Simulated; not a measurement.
Reactions of CH$_{5}$Cl$_{2}$FSSi$_{2}$, SMILES `C[SiH](Cl)S[SiH](F)Cl`.

Gas-phase electronic energies from the program, PBE0-D4/def2-TZVP geometries. CCSD(T)/CBS adds triple-zeta CCSD(T) − MP2 to the extrapolated MP2 energy (def2 sets, frozen cores). This one scheme is used for every species, atoms too. Functionals use def2-TZVPP. Open shells (•) are unrestricted, without spin–orbit coupling. Spin–orbit coupling would lower the free atoms: a little for C, Cl, F, S, Si. Elements past krypton have def2 core potentials. For Ge, Se, Sn outer-core shells are correlated without core-valence functions, so the limit isn't a true one: a few kJ/mol of doubt a bond, and 10 to 20 or more in all where bonds break to atoms. Scalar relativity is left out up to krypton. One conformer a species, not always the lowest. Close contacts that the SMILES don't draw, and that count in the energies: S···B 2.11 Å in `BCS[SiH](F)Cl`.

```csv
reaction,HF/CBS(def2) (kJ/mol),ωB97M-V (kJ/mol),CCSD/CBS(def2) (kJ/mol),CCSD(T)/CBS(def2) (kJ/mol)
`C[Si@@H](Cl)S[Si@@H](F)Cl` → `F[Si]Cl` + `C[SiH](S)Cl`,200,205,215,218
`C[Si@@H](Cl)S[Si@@H](F)Cl` → `CS[SiH](F)Cl` + `[SiH]Cl`,301,322,324,328
`C[Si@@H](Cl)S[Si@@H](F)Cl` + H₂ → `C[SiH](Cl)S[SiH2]Cl` + H–F,121,126,118,120
`C[Si@@H](Cl)S[Si@@H](F)Cl` + `[NH2][GeH2][Cl]` → `F[SiH](Cl)[NH][GeH2][Cl]` + `C[SiH](S)Cl`,-26,-9,-13,-10
`C[Si@@H](Cl)S[Si@@H](F)Cl` + `[CH3][Sn][OH]` → `C[O][Sn][CH3]` + `F[SiH](Cl)S[SiH2]Cl`,101,118,116,117
`C[Si@@H](Cl)S[Si@@H](F)Cl` + `C[SeH]` → `C[Se][SiH](F)Cl` + `C[SiH](S)Cl`,4,9,5,6
`C[Si@@H](Cl)S[Si@@H](F)Cl` + `F[SiH2]Cl` → `F[Si@H](Cl)[Si@@H](F)Cl` + `C[SiH](S)Cl`,87,95,90,92
`C[Si@@H](Cl)S[Si@@H](F)Cl` + `NC(N)O` → `COC(N)N` + `F[SiH](Cl)S[SiH2]Cl`,83,99,99,100
`C[Si@@H](Cl)S[Si@@H](F)Cl` + `BCS` → `BCS[SiH](F)Cl` + `C[SiH](S)Cl`,16,-21,-15,-22
`C[Si@@H](Cl)S[Si@@H](F)Cl` → C• + 2 Cl• + F• + 5 H• + S• + 2 Si•,3249,4347,4263,4332
```

Largest T1 diagnostic: 0.017, for `C[O][Sn][CH3]`.

Wall-clock times of runs on species here (2 to 13 atoms): PBE0-D4/def2-TZVPP single point (21 runs), 0.05 to 7 s each on 2 to 4 threads, plus one NVIDIA H100 GPU for 4 of the runs; PBE0-D4/def2-TZVP vibrational analysis (15 runs), 0.15 s to 5.1 min each on 2 to 4 threads, plus one NVIDIA H100 GPU for one of the runs. They ran on various AMD EPYC, Arm Neoverse and Intel Xeon processors (where recorded). Some hosts and some GPUs were shared, so the times are rough. The program was a development build.
